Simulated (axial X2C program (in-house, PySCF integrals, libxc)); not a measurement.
## TsH: cheaper levels and CCSD(T), 2c

Calculated with an axial X2C code built on PySCF integrals. Two-component (2c) means X2C with spin–orbit coupling and atomic mean-field two-electron Coulomb and Gaunt terms. Basis: Ts dyall-cv3z [14s16p11d8f1g], H dyall-v3z [6s2p1d] (cores contracted in-house); Gaussian nuclei, density fitting, unrestricted open shells. Masses: Ts 294 u (mass number), H 1.008 u.

State: Ω = 0 (closed shell); fragments Ts + H.

```csv
level,Re (Å),ωe (cm⁻¹),De (eV)
PBE0,1.963,1550.3,1.77
HF,1.971,1562.0,0.662
MP2,1.918,1652.3,1.64
CCSD,1.957,1534.0,1.78
PBEsol,1.971,1516.8,2.06
```

Correlated methods: 18 electrons correlated (number of frozen shells: Ts 6 s, 5 p, 3 d, 2 f; H none), 178 virtual spin orbitals or spinors in MP2, 110 natural virtuals in coupled cluster.

CCSD(T), same Hamiltonian and basis:

Re = 1.962 Å, ωe = 1506.5 cm⁻¹, De = 1.83 eV; T1 = 0.012 (Lee–Taylor normalisation).

Give the differences from CCSD(T) in the columns below.



| level | ΔRe (Å) | Δωe (cm⁻¹) | ΔDe (eV) |
| --- | --- | --- | --- |
| PBE0 | 0.001 | 44 | -0.06 |
| HF | 0.009 | 56 | -1.17 |
| MP2 | -0.044 | 146 | -0.19 |
| CCSD | -0.005 | 28 | -0.05 |
| PBEsol | 0.009 | 10 | 0.23 |

One determinant describes the state; a PBE0 search over occupations chose it and may have missed a lower one. Closed shells are restricted here (equal orbitals for both partners); the stretched side of such a curve lies too high. De is counted from the lowest determinant-based energies of the atoms at the same level, without counterpoise correction. CCSD and (T) use frozen natural virtuals with an MP2 correction for the truncation; (T) itself is uncorrected, so its De runs slightly low. The functionals have no current-density term, which raises determinants with orbital currents, atoms included.

Timing: 5 timed runs behind this (inputs of 2 atoms) took 3.8 s to 3 min of wall time each (median 6.5 s), on one thread of Intel Xeon at 2.3 GHz. The hosts were shared, so the times are rough.
